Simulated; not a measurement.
All-electron atom: the darmstadtium ion Ds35+ in [Kr] 4d10 4f14 5s2 5p(1/2: 2, 3/2: 3) 5d(3/2: 4, 5/2: 4) (not the ground configuration).

Calculated with a radial shooting solver on a logarithmic mesh with Libxc functionals: Dirac Kohn-Sham, PBE, spin-unpolarised, spherical densities, finite nucleus; Fermi nuclear charge, rms radius 6.05 fm (estimated from 0.836 A^(1/3) + 0.57 fm).

Energy parts (hartree):
total: -44499.9524
kinetic: 62455.2916
electron-nucleus: -119087.9290
Hartree: 12762.6053
exchange-correlation: -629.9203

Orbitals (lengths in bohr, moments of r in powers of bohr; <r^-3> diverges for s and p1/2):
orbital  occ.  eigenvalue (hartree)  <r^-3>  small-component weight
1s1/2       2             -6736.371       -                1.96e-01
2s1/2       2             -1388.811       -                4.83e-02
2p1/2       2             -1353.639       -                4.89e-02
2p3/2       4             -994.0466   69090                3.74e-02
3s1/2       2             -399.5986       -                1.70e-02
3p1/2       2             -382.3704       -                1.70e-02
3p3/2       4             -295.6545   18660                1.36e-02
3d3/2       4             -268.5316    3376                1.35e-02
3d5/2       6             -253.3570    2283                1.28e-02
4s1/2       2             -140.6150       -                6.64e-03
4p1/2       2             -132.2273       -                6.57e-03
4p3/2       4             -107.3703    5514                5.27e-03
4d3/2       4             -94.27114   977.2                5.05e-03
4d5/2       6             -90.13695   638.5                4.78e-03
4f5/2       6             -73.05512   174.4                4.44e-03
4f7/2       8             -71.82800   158.7                4.32e-03
5s1/2       2             -62.60162       -                2.69e-03
5p1/2       2             -58.77942       -                2.61e-03
5p3/2       3             -50.83988    1821                2.17e-03
5d3/2       4             -45.03237   310.4                2.00e-03
5d5/2       4             -43.73120   204.0                1.92e-03

The highest occupied level is 5d5/2 at -1190.0 eV. Summed over all electrons, <r^2> = 7.300 bohr^2, which gives a Langevin (diamagnetic) susceptibility term of -5.78 x 10^-6 cm^3/mol. The electron density at the nucleus is 2.916e+07 e/bohr^3.

The calculation behind this took 0.11 s on one thread (processor not recorded).
